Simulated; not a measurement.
`C=N[SiH2]CF`. The species carries charge 0 and has multiplicity 1.

Z-matrix (Å, degrees):
```
Si
N 1 1.740
C 1 1.889 2 108.1
H 1 1.486 2 108.3 3 -116.9
H 1 1.493 2 112.5 3 120.9
C 2 1.258 1 123.9 3 -115.9
F 3 1.392 1 110.3 2 67.9
H 3 1.096 1 111.1 2 -172.2
H 3 1.095 1 111.0 2 -52.0
H 6 1.096 2 120.3 1 178.4
H 6 1.102 2 124.2 1 -1.6
```

Task: What are the harmonic wavenumbers in cm⁻¹ at PBE0-D4/def2-TZVP (finite differences of forces, unscaled)? (An estimate is asked.)

Result: The calculation gave: 63, 104, 186, 242, 291, 516, 583, 661, 714, 753, 797, 897, 939, 1063, 1128, 1220, 1248, 1315, 1457, 1519, 1764, 2185, 2231, 2975, 3041, 3071, 3096.

Task: Is this a minimum?

Result: Yes, all 27 modes are real.

Task: Give the ideal-gas thermochemistry at 298.15 K and 1 bar (rigid rotor, harmonic oscillator; point group C1, symmetry number 1).

Result: Zero-point energy 203.7 kJ/mol; H(298) − E = 224.2 kJ/mol; entropy 343.8 J/(mol·K), of which translation 165.1, rotation 111.7, vibration 67.0; G(298) − E = 121.7 kJ/mol. Modes under 100 cm⁻¹ are hindered rotations or soft bends, so the harmonic entropy is rough.

Task: Rotational constants (cm⁻¹)?

Result: 0.2253, 0.08113, 0.06631.

Wall-clock times of runs on this molecule (11 atoms): PBE0-D4/def2-TZVP relaxation, 25 s; PBE0-D4/def2-TZVP vibrational analysis, 2.2 min. They ran on 4 threads of Arm Neoverse V2. The hosts were shared, and the program was a development build.
